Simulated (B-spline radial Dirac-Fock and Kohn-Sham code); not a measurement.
## L-shell conversion coefficients of Cm against transition energy

Level of theory: a Dirac-Hartree-Slater potential of the neutral atom with a Latter tail (no hole, which puts coefficients of high multipoles low close above an edge), finite nucleus with surface currents; a radial atomic solver. Subshells within 1 keV of threshold and pair formation are left out.

```
energy (keV)        E1        E2       E3        E4        E5       M2
        26.6      3.25      8170   581000  9.11e+06  7.24e+07    31500
        32.5      1.96      3050   186000  3.42e+06  3.86e+07    12300
        40.6      1.10      1030    52400  1.00e+06  1.31e+07     4360
          50     0.644       374    16000    296000  3.97e+06     1680
        64.1     0.338       113     3940     66400    847000      548
        73.7     0.235      58.2     1800     28400    344000      295
        86.5     0.155      27.3      738     10600    120000      147
         100     0.106      13.9      331      4380     46000     79.0
         115    0.0742      7.27      154      1870     18200     43.9
         200    0.0185     0.623     8.22      68.7       474     4.76
         265   0.00946     0.194     2.01      13.8      79.5     1.66
         343   0.00526    0.0716    0.591      3.39      16.5    0.657
         360   0.00473    0.0599    0.474      2.63      12.4    0.555
         372   0.00440    0.0531    0.408      2.22      10.3    0.496
         500   0.00236    0.0193    0.114     0.506      1.94    0.184
         533   0.00207    0.0157   0.0883     0.374      1.38    0.150
         644   0.00143   0.00890   0.0425     0.158     0.520   0.0825
        1000  0.000632   0.00280  0.00960    0.0270    0.0688   0.0222
        1160  0.000487   0.00198  0.00618    0.0160    0.0376   0.0146
        1670  0.000261  0.000896  0.00233   0.00505    0.0100  0.00541
        1770  0.000237  0.000794  0.00202   0.00427   0.00827  0.00463
        2000  0.000193  0.000619  0.00150   0.00304   0.00562  0.00336
```

Task: How fast do they fall between 1670 and 2000 keV?

Result: As powers of the energy: E1 E^-1.67, E2 E^-2.05, E3 E^-2.43, E4 E^-2.82, E5 E^-3.21, M2 E^-2.64. Within one type (E or M) the higher multipoles fall faster.

Values without a named source are computed, but for edge energies of neutral atoms, which are taken from tables.
